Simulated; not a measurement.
Start from `O=C[SiH2]O[SiH3]` and change one atom or group to get `O=C[SiH2][SiH2]F`.

PBE0-D4/def2-TZVP geometries, multiplicity 1. Each molecule was computed in one conformer, which needn't be the lowest.

```
                                        property  `O=C[SiH2]O[SiH3]`
           HOMO energy (ωB97M-V/def2-TZVPP) / eV               -9.53
size of the dipole moment (B3LYP/def2-TZVPP) / D                1.89
           HOMO–LUMO gap (B3LYP/def2-TZVPP) / eV                5.01
             HOMO energy (B3LYP/def2-TZVPP) / eV               -7.03
             LUMO energy (B3LYP/def2-TZVPP) / eV               -2.02
         HOMO–LUMO gap (ωB97M-V/def2-TZVPP) / eV               10.09
```

What does the change do to each property? (Best estimate.)

Computed: 
| property | `O=C[SiH2][SiH2]F` | shift |
| --- | --- | --- |
| HOMO energy (ωB97M-V/def2-TZVPP) / eV | -9.61 | -0.08 |
| size of the dipole moment (B3LYP/def2-TZVPP) / D | 1.86 | -0.03 |
| HOMO–LUMO gap (B3LYP/def2-TZVPP) / eV | 5.01 | 0.00 |
| HOMO energy (B3LYP/def2-TZVPP) / eV | -7.11 | -0.08 |
| LUMO energy (B3LYP/def2-TZVPP) / eV | -2.10 | -0.08 |
| HOMO–LUMO gap (ωB97M-V/def2-TZVPP) / eV | 10.05 | -0.04 |

Dipoles are sizes alone; their direction can turn.

B3LYP here is the variant with VWN-RPA as its local correlation; programs differ in this.

Positive LUMOs are unbound, so they and the gaps depend on the basis.

Wall-clock times of runs on species here (10 to 11 atoms): PBE0-D4/def2-TZVPP single point (2 runs), 2.8 to 3.3 s each; wB97M-V/def2-TZVPP single point (2 runs), 11 to 14 s each; PBE0-D4/def2-TZVP relaxation (2 runs), 33 to 47 s each. They ran on 4 threads of Arm Neoverse V1. The hosts were shared, so the times are rough. The program was a development build.
